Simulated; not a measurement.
The numbers below are computed, except where a source is named.
Task: The mean radii <r> (bohr) of the occupied orbitals of an atom or ion are listed with their occupations. Level of theory: non-relativistic Kohn-Sham, TPSS, spin-polarised, spherical densities, point nucleus; meta-GGA in the generalised Kohn-Sham scheme (a radial shooting solver on a logarithmic mesh with Libxc functionals).

orbital  occ.      <r>
1s up       1  0.01466
1s down     1  0.01466
2s up       1  0.06043
2s down     1  0.06040
2p up       3  0.05087
2p down     3  0.05086
3s up       1   0.1403
3s down     1   0.1405
3p up       3   0.1317

Name the element and its charge. Open shells, if any, are filled with parallel spins first.

Result: Z = 103, lawrencium, charge +88: Lr88+ in [Ne] 3s2 3p3. The 1s radius gives Z: for a bare nucleus <r> = 1.5/Z, 0.01456 bohr for Z = 103, and screening makes it slightly larger (0.01466 here). The occupations add up to 15, and the charge is Z minus that.

The run behind this took 0.08 s (wall time) on one thread (processor not recorded).
